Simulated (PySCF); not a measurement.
An unknown gives this computed stick spectrum. Theory: PySCF, TDDFT CAM-B3LYP/def2-SVPD, vertical, gas phase, core orbitals frozen in the response. Geometries: GFN2-xTB, one conformer each.

| state | ν̃ (cm⁻¹) | f | main configurations (H = HOMO, L = LUMO) |
| --- | --- | --- | --- |
| S1 | 36320 | 0.954 | H→L (98%) |
| S2 | 48800 | 0.0013 | H→L+1 (81%) |
| S3 | 49500 | 0.043 | H-1→L (90%) |
| S4 | 51000 | 0.0001 | H-3→L (74%), H-4→L (23%) |
| S5 | 51050 | 0.025 | H-2→L (96%) |
| S6 | 51780 | 0.0012 | H→L+2 (66%) |
| S7 | 52140 | 0.0001 | H-4→L (70%), H-3→L (20%) |
| S8 | 53250 | 0.0059 | H→L+3 (68%), H→L+2 (10%) |

Triplets computed (Tamm–Dancoff): 2.36, 4.09, 4.96 eV.

Orbital energies (eV): HOMO-3 -10.49, HOMO-2 -10.23, HOMO-1 -9.78, HOMO -7.64, LUMO -1.01, LUMO+1 1.19, LUMO+2 1.48.

Question: Which structure fits?
A. `C[SiH2]/C=C(/Cl)C(C)=O`
B. `C#CC(=O)/C(Cl)=C/[SiH2]C`
C. `C=C/C(Cl)=C/C=C\Cl`

Answer: C. Its S1, at 4.50 eV, is the highest among the candidates; the nearest of the others has S1 at 3.96 eV. S1 is HOMO→LUMO (98%). Löwdin shares by element: HOMO carbon 59% or more (atoms not listed hold the other 41%); LUMO carbon 64% or more (atoms not listed hold the other 36%). At the same level the other candidates give, for their lowest levels:
- `C[SiH2]/C=C(/Cl)C(C)=O`: 3.96 eV (f 0.000); 5.07 eV (f 0.152); 5.60 eV (f 0.003); 6.11 eV (f 0.011); 6.52 eV (f 0.031); T1 3.23 eV; HOMO -9.17, LUMO -1.23 eV
- `C#CC(=O)/C(Cl)=C/[SiH2]C`: 3.64 eV (f 0.000); 4.63 eV (f 0.032); 4.68 eV (f 0.169); 5.51 eV (f 0.115); 5.94 eV (f 0.005); T1 3.00 eV; HOMO -9.16, LUMO -1.76 eV

Conformer computed: `[CH2:1]=[CH:2]/[C:3]([Cl:4])=[CH:5]/[CH:6]=[CH:7]\[Cl:8]`: C1–C2–C3–Cl4 0°, C3–C5–C6–C7 180°.

Time and hardware: 3 timed runs behind this (TDDFT CAM-B3LYP/def2-SVPD; inputs of 14 to 17 atoms) took 47 s to 2.5 min of wall time each, on one thread of Arm Neoverse N1 or Arm Neoverse V2. The hosts were shared with other jobs.
